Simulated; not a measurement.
Reactions of C2H6Cl2Si, SMILES `[SiH3]CC(Cl)Cl`.

Gas-phase electronic energies from the program, PBE0-D4/def2-TZVP geometries. CBS: MP2 limit from def2 TZ/QZ plus the TZ coupled-cluster correction, frozen cores. This one scheme is used for every species, atoms too. Functionals use def2-TZVPP. B3LYP here is the variant with VWN-RPA as its local correlation; programs differ in this. No spin–orbit coupling; open shells (•) take unrestricted orbitals. Spin–orbit coupling would lower the free atoms: a little for C, Cl, Si. For Br outer-core shells are correlated without core-valence functions, so the limit isn't a true one: a few kJ/mol of doubt a bond, and 10 to 20 or more in all where bonds break to atoms. Scalar relativity is left out up to krypton. Each species was taken in one conformer, which may not be the lowest.

```json
{"reaction": "`[SiH3]CC(Cl)Cl` → `C[Si](C)(Cl)Cl`", "B3LYP-D4 (eV)": "-4.04", "CCSD/CBS(def2) (eV)": "-4.12", "ωB97X-V (eV)": "-4.03"}
{"reaction": "`[SiH3]CC(Cl)Cl` + HBr → `ClC(Cl)Br` + `C[SiH3]`", "B3LYP-D4 (eV)": "0.40", "CCSD/CBS(def2) (eV)": "0.46", "ωB97X-V (eV)": "0.45"}
{"reaction": "`[SiH3]CC(Cl)Cl` + `FBF` → `FB(F)C[SiH3]` + `ClCCl`", "B3LYP-D4 (eV)": "-0.54", "CCSD/CBS(def2) (eV)": "-0.54", "ωB97X-V (eV)": "-0.55"}
{"reaction": "`[SiH3]CC(Cl)Cl` + `OBF` → `FBOC[SiH3]` + `ClCCl`", "B3LYP-D4 (eV)": "0.73", "CCSD/CBS(def2) (eV)": "0.81", "ωB97X-V (eV)": "0.76"}
{"reaction": "`[SiH3]CC(Cl)Cl` + `CC[SiH2]O` → `CC[SiH2]O[SiH3]` + `CC(Cl)Cl`", "B3LYP-D4 (eV)": "-1.24", "CCSD/CBS(def2) (eV)": "-1.25", "ωB97X-V (eV)": "-1.20"}
{"reaction": "`[SiH3]CC(Cl)Cl` + `NCF` → `FCN[SiH3]` + `CC(Cl)Cl`", "B3LYP-D4 (eV)": "-0.53", "CCSD/CBS(def2) (eV)": "-0.54", "ωB97X-V (eV)": "-0.52"}
{"reaction": "`[SiH3]CC(Cl)Cl` → `CC[SiH](Cl)Cl`", "B3LYP-D4 (eV)": "-3.37", "CCSD/CBS(def2) (eV)": "-3.46", "ωB97X-V (eV)": "-3.37"}
{"reaction": "`[SiH3]CC(Cl)Cl` → `CC([SiH3])(Cl)Cl`", "B3LYP-D4 (eV)": "0.02", "CCSD/CBS(def2) (eV)": "0.03", "ωB97X-V (eV)": "0.04"}
{"reaction": "`[SiH3]CC(Cl)Cl` → 2 C• + 2 Cl• + 6 H• + Si•", "B3LYP-D4 (eV)": "37.87", "CCSD/CBS(def2) (eV)": "37.50", "ωB97X-V (eV)": "38.23"}
{"reaction": "`[SiH3]CC(Cl)Cl` + SiH₄ → `[SiH3]CC([SiH3])Cl` + HCl", "B3LYP-D4 (eV)": "-0.49", "CCSD/CBS(def2) (eV)": "-0.54", "ωB97X-V (eV)": "-0.48"}
```

**Question.** Give the CCSD(T)/CBS values in the same order. (An estimate is asked.)

**Answer.** Computed: -4.07, 0.45, -0.51, 0.84, -1.20, -0.52, -3.41, 0.01, 38.08, -0.53 eV.

Largest T1 diagnostic: 0.013, for `FBF`.

Wall-clock times of runs on species here (2 to 15 atoms): PBE0-D4/def2-TZVPP single point (20 runs), 0.2 to 13 s each on 2 to 4 threads, plus one NVIDIA H100 GPU for 2 of the runs; wB97X-V/def2-TZVPP single point (20 runs), 0.6 to 36 s each on 2 to 4 threads, plus one NVIDIA H100 GPU for 2 of the runs; CCSD(T)/def2-TZVPP single point (20 runs), 0.25 s to 3.9 min each on 2 to 4 threads, plus one NVIDIA H100 GPU for 3 of the runs; PBE0-D4/def2-TZVP vibrational analysis (14 runs), 1.5 s to 3.5 min each on 2 to 4 threads. They ran on various AMD EPYC, Arm Neoverse and Intel Xeon processors (where recorded). Some hosts and some GPUs were shared, so the times are rough. The program was a development build.
